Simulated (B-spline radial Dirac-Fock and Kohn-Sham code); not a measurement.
## Magnetic form factor of the 5f shell of Bk⁶⁺

System: Bk⁶⁺, configuration [Rn] 5f5.

The run's input, task.json:

```json
{"items": [{
  "Z": 97,
  "q": 6,
  "cfg": [[1, 0, 2], [2, 0, 2], [2, 1, 6], [3, 0, 2], [3, 1, 6], [3, 2, 10], [4, 0, 2], [4, 1, 6], [4, 2, 10], [4, 3, 14], [5, 0, 2], [5, 1, 6], [5, 2, 10], [5, 3, 5], [6, 0, 2], [6, 1, 6]],
  "A": 247,
  "rrms": 5.8153,
  "do": ["scatter"],
  "s": [0.0, 0.06, 0.08, 0.09, 0.11, 0.14, 0.16, 0.2, 0.24, 0.29, 0.35, 0.43, 0.51, 0.62, 0.75, 0.91, 1.1, 1.33, 1.6, 1.94, 2.34, 2.83, 3.42],
  "pz": [0, 0.1, 0.2, 0.3, 0.4, 0.5, 0.6, 0.8, 1.0, 1.2, 1.4, 1.6, 1.8, 2.0, 2.5, 3.0, 4.0, 5.0, 7.0, 10.0, 15.0, 20.0, 30.0, 40.0, 60.0, 100.0],
  "hv_scatter": [5000, 10000, 17479.3, 20000, 50000, 200000, 500000, 1000000]
}]}
```

Run with: `python xray_run.py task.json out`

Level of theory: Dirac-Fock densities; a radial atomic solver. ⟨j_K⟩ is the integral of the 5f radial density with the spherical Bessel function j_K(4πsr), s = sin θ/λ.

Hund's rules give S = 5/2, L = 5, J = 5/2 for 5f5, so g = 0.286, and the dipole approximation is F = ⟨j0⟩ + C₂⟨j2⟩ with C₂ = (2 − g)/g = 6.000.

```
s (Å⁻¹)     ⟨j0⟩     ⟨j2⟩    ⟨j4⟩    ⟨j6⟩  F (dipole)
      0   1.0000   0.0000  0.0000  0.0000      1.0000
   0.06   0.9675   0.0129  0.0001  0.0000      1.0450
   0.08   0.9429   0.0225  0.0002  0.0000      1.0782
   0.09   0.9283   0.0282  0.0003  0.0000      1.0976
   0.11   0.8948   0.0411  0.0007  0.0000      1.1411
   0.14   0.8353   0.0633  0.0018  0.0000      1.2152
   0.16   0.7906   0.0795  0.0030  0.0001      1.2679
    0.2   0.6926   0.1134  0.0067  0.0003      1.3729
   0.24   0.5889   0.1463  0.0125  0.0007      1.4665
   0.29   0.4602   0.1818  0.0228  0.0019      1.5510
   0.35   0.3189   0.2116  0.0388  0.0046      1.5885
   0.43   0.1682   0.2259  0.0634  0.0110      1.5237
   0.51   0.0659   0.2145  0.0867  0.0205      1.3528
   0.62  -0.0067   0.1723  0.1090  0.0367      1.0273
   0.75  -0.0263   0.1106  0.1162  0.0552      0.6375
   0.91  -0.0092   0.0480  0.1019  0.0698      0.2790
    1.1   0.0172   0.0073  0.0699  0.0720      0.0608
   1.33   0.0305  -0.0054  0.0333  0.0589     -0.0016
    1.6   0.0256   0.0013  0.0078  0.0365      0.0331
```

Radial moments of the shell: ⟨r²⟩ = 1.247, ⟨r⁴⟩ = 2.643, ⟨r⁶⟩ = 8.856 in powers of bohr.

Values without a named source are computed, but for edge energies of neutral atoms, which are taken from tables.
